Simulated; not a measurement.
`[OH][Sn]([F])[Br]` radical. Total charge 0; spin multiplicity 2. Sn takes the def2 core potential.

Cartesian coordinates in Å:
```
O -0.689 0.652 -1.069
Sn 0.614 0.313 0.355
F 1.974 -0.634 -0.605
Br -0.346 -1.249 2.056
H -1.553 0.917 -0.737
```

(1) What are the harmonic wavenumbers in cm⁻¹ at PBE0-D4/def2-TZVP (finite differences of forces, unscaled)? (Estimate.)

(2) Is this a minimum?

(3) Give the ideal-gas thermochemistry at 298.15 K and 1 bar (rigid rotor, harmonic oscillator; point group C1, symmetry number 1).

(4) And at 400, 500, 600, 800 and 1000 K?

(5) Rotational constants (cm⁻¹)?

## Answers

(1) The calculation gave: 91, 128, 166, 219, 244, 603, 615, 827, 3860.

(2) Yes, all 9 modes are real.

(3) Zero-point energy 40.4 kJ/mol; H(298) − E = 59.4 kJ/mol; entropy 359.5 J/(mol·K), of which translation 176.9, rotation 118.7, vibration 58.1, electronic 5.8; G(298) − E = -47.8 kJ/mol. Modes under 100 cm⁻¹ are hindered rotations or soft bends, so the harmonic entropy is rough.

(4) 
| T (K) | H − E (kJ/mol) | S (J/mol/K) | G − E (kJ/mol) |
| --- | --- | --- | --- |
| 400 | 68.2 | 384.9 | -85.8 |
| 500 | 77.3 | 405.1 | -125.3 |
| 600 | 86.6 | 422.1 | -166.7 |
| 800 | 105.7 | 449.6 | -253.9 |
| 1000 | 125.3 | 471.4 | -346.1 |

(5) 0.1537, 0.04084, 0.03581.

Wall-clock times of runs on this molecule (5 atoms): PBE0-D4/def2-TZVP relaxation, 46 s; PBE0-D4/def2-TZVP vibrational analysis, 2.7 min. They ran on 4 threads (processor not recorded). The program was a development build.
